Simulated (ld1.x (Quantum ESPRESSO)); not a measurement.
## Logarithmic derivatives: Cm, PAW

```
Element                 : Cm
Generator               : ld1.x (Quantum ESPRESSO) 7.5
Type                    : PAW
Functional              : PBEsol
Relativity              : scalar-relativistic
Frozen core             : [Xe] 4f14 5d10
Valence charge          : 18
Reference configuration : 5f7 6s2 6p6 6d1 7s1.5 7p0 (charge +0.5)
Partial waves           : 6s (bound): rcut 1.75, rcutus 2.25 bohr; 7s (bound): rcut 1.75, rcutus 2.25 bohr; 6p (bound): rcut 2.90, rcutus 3.55 bohr; 7p (bound, empty): rcut 2.90, rcutus 3.55 bohr; 6d (bound): rcut 1.90, rcutus 2.55 bohr; 6d channel at 0.45 Ry: rcut 1.90, rcutus 2.55 bohr; 5f (bound): rcut 0.80, rcutus 1.00 bohr; 5f channel at 0.6 Ry: rcut 0.80, rcutus 1.00 bohr
Local potential         : all-electron potential smoothed inside 1.35 bohr (lloc = -1)
Core correction         : a·sin(br)/r model core, default radius (core density twice the valence density)
Augmentation charge     : BESSEL, radius 0.70 bohr
```

The phase is arctan(r·u′/u) with u = r·R(r), unwrapped; energies in Ry, scanned from -6 to 5 Ry. A pole is an energy at which the radial function vanishes at the test radius. The pseudo phase is shifted by a multiple of π to meet the all-electron one at the reference energy, and phase errors are pseudo minus all-electron; the curves can meet again beyond the range given. Levels narrower than the energy grid can be missing from the lists of poles. Where the grid stepped over a known ghost or core level, its pole and its step of π were put in at the level’s energy.

Task: For each channel, where are the poles, and over which energies does the pseudopotential scatter like the atom?

Result:

| channel | radius (bohr) | reference energy (Ry) | poles, all-electron | poles, pseudo | unbroken range about the reference energy with phases within 0.05 rad | phase error 1 Ry above the reference energy (rad) |
| --- | --- | --- | --- | --- | --- | --- |
| s | 3.83 | -0.53 | 0.29, 4.62 | 0.29, 4.70 | below 2.1 | +0.000 |
| p | 3.83 | -0.23 | -2.11, 1.39 | -2.11, -1.13, 1.38 | -1.1 to 2.6 | +0.002 |
| d | 3.83 | -0.35 | -0.04, 3.15 | -0.04, 3.06, 4.87 | below 3.8 | -0.000 |
| f | 3.83 | -0.73 | -0.71, 1.96 | -0.71, 1.96 | the whole range | +0.000 |

Note: ghost states, extra bound levels that the all-electron valence spectrum of the same l lacks: s at -111.6 eV, p at -15.4 eV. A true bound ghost makes a file unfit for plane-wave use.

Phases in the d channel:

```csv
E (Ry),all-electron,pseudo
-6.00,1.461,1.461
-5.74,1.459,1.459
-5.48,1.456,1.456
-5.22,1.453,1.453
-4.96,1.450,1.450
-4.70,1.446,1.446
-4.44,1.442,1.442
-4.18,1.438,1.438
-3.92,1.433,1.433
-3.66,1.428,1.428
-3.40,1.422,1.422
-3.14,1.415,1.415
-2.88,1.407,1.407
-2.62,1.398,1.398
-2.36,1.387,1.387
-2.10,1.373,1.373
-1.84,1.355,1.355
-1.58,1.332,1.332
-1.32,1.298,1.298
-1.06,1.240,1.240
-0.80,1.115,1.115
-0.54,0.571,0.571
-0.28,-1.241,-1.241
-0.02,-1.585,-1.585
0.24,-1.711,-1.711
0.50,-1.813,-1.813
0.76,-1.949,-1.950
1.02,-2.231,-2.232
1.28,-3.055,-3.062
1.54,-4.035,-4.041
1.80,-4.376,-4.380
2.06,-4.515,-4.519
2.32,-4.591,-4.596
2.58,-4.641,-4.646
2.84,-4.678,-4.685
3.10,-4.708,-4.718
3.36,-4.734,-4.750
3.62,-4.760,-4.788
3.88,-4.786,-4.847
4.14,-4.817,-5.023
4.40,-4.856,-7.363
4.66,-4.912,-7.783
4.92,-5.007,-7.867
```

Cost: the calculation behind this took 2.1 s on one thread (processor not recorded).
